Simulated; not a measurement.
All-electron atom: Sn III in [Kr] 4d10 5s2 (the NIST ground configuration).

Method: Dirac Kohn-Sham, LDA (Slater exchange, VWN5 correlation), spin-unpolarised, spherical densities, point nucleus; computed with a radial shooting solver on a logarithmic mesh with Libxc functionals.

Energy parts (eV):
total: -167973.106
kinetic: 176830.832
electron-nucleus: -407057.286
Hartree: 66590.072
exchange-correlation: -4336.725

Orbitals (lengths in bohr, moments of r in powers of bohr; <r^-3> diverges for s and p1/2):
| orbital | occ. | eigenvalue (eV) | <r^-3> |
|---|---|---|---|
| 1s1/2 | 2 | -28978.88 | - |
| 2s1/2 | 2 | -4389.396 | - |
| 2p1/2 | 2 | -4103.482 | - |
| 2p3/2 | 4 | -3873.170 | 4297 |
| 3s1/2 | 2 | -860.7864 | - |
| 3p1/2 | 2 | -744.4682 | - |
| 3p3/2 | 4 | -702.4203 | 799.4 |
| 3d3/2 | 4 | -496.0380 | 125.7 |
| 3d5/2 | 6 | -487.3487 | 117.3 |
| 4s1/2 | 2 | -151.1591 | - |
| 4p1/2 | 2 | -112.3989 | - |
| 4p3/2 | 4 | -104.7411 | 145.4 |
| 4d3/2 | 4 | -44.0206 | 15.70 |
| 4d5/2 | 6 | -42.9630 | 14.47 |
| 5s1/2 | 2 | -26.5266 | - |

The highest occupied level is 5s1/2 at -26.527 eV. The density falls to 0.001 e/bohr^3 at r = 3.67 bohr. Summed over all electrons, <r^2> = 34.38 bohr^2, which gives a Langevin (diamagnetic) susceptibility term of -27.2 x 10^-6 cm^3/mol. For comparison, the ionisation energy in NIST's Atomic Spectra Database is 30.506 eV (measured). In exact Kohn-Sham theory the highest level is minus the ionisation energy, but local and semilocal functionals leave it too shallow, through self-interaction and a potential that decays too fast; potentials with the right tail come closer.

Timing: the calculation behind this took 0.16 s (wall time) on one thread (processor not recorded).
